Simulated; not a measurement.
## Ligand exchange: C4H9Br + Sn(CH3)3Cl → C4H9Cl + Sn(CH3)3Br

Gas-phase species: C4H9Br (2-bromo-2-methylpropane) `CC(C)(C)Br`, singlet; Sn(CH3)3Cl (trimethyltin chloride), singlet; C4H9Cl `CC(C)(C)Cl`, singlet; Sn(CH3)3Br (trimethyltin bromide), singlet. The partners trade Br for Cl: C–Br and Sn–Cl bonds give way to C–Cl and Sn–Br.

Shapes, held fixed at every level: PBE0-D4/def2-TZVP. Programs: an electronic-structure code. The zero-point and thermal change to 298 K, harmonic and unscaled (PBE0-D4/def2-TZVP), is +0.6 kJ/mol.

| level | kind | ΔH(298 K) (kJ/mol) | less CCSD(T)/def2-TZVPP |
| --- | --- | --- | --- |
| HF/def2-TZVPP | Hartree–Fock | -11.9 | -7.7 |
| SPW92/def2-TZVPP | LDA | -8.9 | -4.7 |
| r2SCAN-D4/def2-TZVPP | meta-GGA | -7.2 | -3.0 |
| r2SCAN0-D4/def2-TZVPP | global hybrid | -9.1 | -4.9 |
| wB97M-V/def2-TZVPP | range-separated hybrid | -8.1 | -3.9 |
| wB97X-V/def2-TZVPP | range-separated hybrid | -8.3 | -4.1 |
| CCSD/def2-SVP | coupled cluster or CI | -13.5 | -9.3 |
| CCSD(T)/def2-TZVPP | coupled cluster or CI | -4.2 | 0.0 |

The highest level, CCSD(T)/def2-TZVPP, gives ΔH(298 K) = -4.2 kJ/mol; the levels span -13.5 to -4.2. The column of differences is taken from that level and isn't an error. No measured value is set beside it here. For atoms past krypton def2 sets carry core potentials with scalar relativity. Relativity is left out for Br. Outer-core shells of Br, Sn are correlated, in sets that cover them unevenly. CCSD(T)/def2-TZVPP lies outside the range of the other correlated levels here, so it shouldn't be taken on trust.

Run times: 32 timed runs behind this (inputs of 14 atoms) needed 1.2 s to 3.6 min of wall time each (median 9.8 s), on 2 to 4 threads of AMD EPYC 7R13 or Intel Xeon 6975P-C, plus one NVIDIA H100 GPU for 24 of the runs. The hosts and some GPUs were shared, so the times are rough. The program was a development build.
